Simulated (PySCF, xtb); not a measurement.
Breaking the N5–H6 bond in H6InN (SMILES N.[InH3]) (multiplicity 1 held, fragments rigid). Energies count from the point at 1.014 Å.
Geometry at that point (charge 0, multiplicity 1):
```xyz
8

In    -0.31955    -0.04955     0.23611
H      0.53990    -0.80254     1.55008
H     -0.72354     1.64024     0.35274
H     -1.21101    -1.05394    -0.87235
N      1.61917     0.25105    -1.19637
H      1.35600     0.69552    -2.06913
H      2.04781    -0.64206    -1.41351
H      2.31474     0.83318    -0.74269
```

Curves can end on different states.

Rows in 3-21G, LANL2DZ carry no dispersion term and start afresh at each structure; the Pople sets are all-electron and without relativity. LANL2DZ brings its own core potentials from Na on.

Programs: PySCF for 3-21G rows, LANL2DZ rows; xtb for the GFN methods. Values without a source in brackets are computed. The GFN methods have no spin term and hold the electronic entropy of 300 K.

One of these levels gives 7.017 eV for the energy at R = 3.245 Å. Which?
A. GFN2-xTB
B. R-B3LYP/LANL2DZ
C. R-HF/3-21G

B, R-B3LYP/LANL2DZ. The others give 5.278 (GFN2-xTB), 9.611 (R-HF/3-21G)

Doubts at one or more of the structures used: a restricted determinant that unrestricted orbitals would lower (R-HF/3-21G).
